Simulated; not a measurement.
CH4OSSi can be A, `O[SiH2]C=S`, or B, `O=C([SiH3])S`.

Calculated with an electronic-structure code (gas phase, PBE0-D4/def2-TZVP geometries, no zero-point term in ΔE). CCSD(T)/CBS adds triple-zeta CCSD(T) − MP2 to the extrapolated MP2 energy (def2 sets, frozen cores). DFT in def2-TZVPP. B3LYP here is the variant with VWN-RPA as its local correlation; programs differ in this. One conformer a species, not always the lowest.

(1) Which is lower in electronic energy at CCSD(T)/CBS, and by how much? (Best estimate.)

(2) Give E(B) − E(A) in kJ/mol with B3LYP, ωB97M-V, MP2/def2-TZVPP, CCSD/def2-TZVPP, B2PLYP, CCSD(T)/def2-SVP, CCSD(T)/def2-TZVPP. (An estimate is asked.)

(3) Does the order hold for the free energy at 298.15 K (harmonic terms from PBE0-D4)? (Estimate.)

Largest T1 diagnostic: 0.017.

Answers

(1) The calculation gave: A, by 108.9 kJ/mol.

(2) The calculation gave: B3LYP 85.7, ωB97M-V 97.1, MP2/def2-TZVPP 108.8, CCSD/def2-TZVPP 106.2, B2PLYP 94.5, CCSD(T)/def2-SVP 65.4, CCSD(T)/def2-TZVPP 103.2. None reverses the order clearly.

(3) The calculation gave: Yes: G(B) − G(A) = +94.7 kJ/mol, for one conformer each.

At CCSD(T), def2-SVP lies −43.5 kJ/mol from the extrapolated value and def2-TZVPP −5.7 kJ/mol. Leaving LDA and LC-ωPBE aside and taking each functional with its dispersion term where it has one, the values, not all of them listed here, spread over 36.1 kJ/mol, from revPBE-D4 to BHLYP-D4. LDA lies +8.4 kJ/mol from PBE without D4.

Wall-clock times of runs on species here (8 atoms): revPBE-D4/def2-TZVPP single point (2 runs), 2.5 to 3.2 s each; PBE-D4/def2-TZVPP single point (2 runs), 3 to 3.7 s each; wB97M-V/def2-TZVPP single point (2 runs), 15 s each; PBE0-D4/def2-TZVP vibrational analysis (2 runs), 2 to 2.2 min each. They ran on 2 threads of Arm Neoverse V1. The hosts were shared with other jobs. The program was a development build.
